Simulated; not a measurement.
Valence configurations of U II (all share [Rn]). All-electron calculation, Dirac Kohn-Sham, LDA (Slater exchange, Perdew-Wang correlation), spin-unpolarised, spherical densities, point nucleus; open shells fill j = l - 1/2 first. Program: a radial shooting solver on a logarithmic mesh with Libxc functionals. Energies are relative to 5f3 7s2; eigenvalues in eV.

valence              E (eV)  e(5f5/2)  e(6d3/2)  e(7p1/2)  e(7s1/2)
5f3 7s2               0.000   -11.014         -         -   -10.119
5f3 6d0.5 7s1.5       0.471   -10.301    -8.785         -    -9.801
5f3 7s1.5 7p0.5       1.732   -11.477         -    -6.917   -10.396
5f2 6d1 7s2           2.838   -14.274   -10.309         -   -10.641
5f2 6d2 7s1           3.347   -12.742    -9.313         -    -9.990
5f2 6d1 7s1.5 7p0.5   4.671   -14.731   -10.667    -7.231   -10.913
5f2 7s2 7p1           6.557   -16.799         -    -7.913   -11.812
5f1 6d2 7s2           8.013   -17.779   -11.359         -   -11.108
5f1 6d1 7s1.5 7p1.5  14.591   -20.823   -13.493    -8.397   -12.531
5f1 7s2 7p2          17.955   -23.025         -    -9.043   -13.404

NIST lists [Rn] 5f3 7s2 as the ground configuration; this level of theory agrees among the configurations tried. The energies are those of spherical spin-averaged densities, not of single terms.

Time and hardware: 10 timed runs behind this took 0.19 to 0.21 s of wall time each (median 0.2 s), on one thread (processor not recorded).
